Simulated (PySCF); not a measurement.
C2H5 (SMILES [CH2]C), doublet, geometry from GFN2-xTB; PySCF with DF-MP2/def2-SVP.

Starting point, a job that works:

Here is a job for PySCF.
```python
from pyscf import gto, scf, mp

mol = gto.Mole()
mol.atom = '''
    C    -0.02614715   -0.68564880   -0.01471818
    C     0.00914777    0.78429993    0.01653914
    H     0.98817534   -1.11000404   -0.01568722
    H    -0.53087951   -1.08690884    0.86435588
    H    -0.52155198   -1.05009079   -0.91400379
    H     0.10921562    1.30609826    0.94783358
    H     0.05703688    1.34899869   -0.89342413
'''
mol.basis = 'def2-svp'
mol.spin = 1
mol.verbose = 4
mol.build()

mf = scf.UHF(mol)
mf = mf.density_fit(auxbasis='def2-universal-jkfit')
mf.kernel()

pt = mp.MP2(mf, frozen=2)
pt.kernel()
print('E(MP2) = %.10f' % pt.e_tot)
```

It converges to -78.80946 Eh.

Edit:
```diff
-pt = mp.MP2(mf, frozen=2)
+pt = mp.MP2(mf)
 pt.kernel()
+pt.frozen = 2
 print('E(MP2) = %.10f' % pt.e_tot)
```

**Question.** Predict the outcome of the edited job.

**Answer.** frozen was set behind kernel(). The run ends without an error, but with the wrong result: -78.81562 Eh against -78.80946 Eh for the correct input (-3.87 kcal/mol). Signs: MP2 correlation energy -0.2731 Eh in place of -0.2669 Eh.

Edit:
```diff
 pt.kernel()
-print('E(MP2) = %.10f' % pt.e_tot)
+print('E(MP2) = %.10f' % pt.e_corr)
```

**Question.** What does the program do after this edit?

**Answer.** pt.e_corr was printed as the total energy. The run ends without an error and prints the correlation energy, -0.26692 Eh, under the name of the total, which is -78.80946 Eh.

Edit:
```diff
-pt = mp.MP2(mf, frozen=2)
+pt = mp.MP2(mf, frozen=[1, 2])
 pt.kernel()
```

**Question.** Predict the outcome of the edited job.

**Answer.** The frozen orbitals were listed from 1, but PySCF counts from 0. The run ends without an error, but with the wrong result: -78.75832 Eh against -78.80946 Eh for the correct input (32.09 kcal/mol). Signs: MP2 correlation energy -0.2158 Eh in place of -0.2669 Eh.

Edit:
```diff
-pt = mp.MP2(mf, frozen=2)
-pt.kernel()
+pt = mp.MP2(mf)
+pt.kernel(2)
 print('E(MP2) = %.10f' % pt.e_tot)
```

**Question.** What happens when this is run?

**Answer.** The core count was passed to kernel() in place of the constructor. The run ends without an error, but with the wrong result: -78.81562 Eh against -78.80946 Eh for the correct input (-3.87 kcal/mol). Signs: MP2 correlation energy -0.2731 Eh in place of -0.2669 Eh.
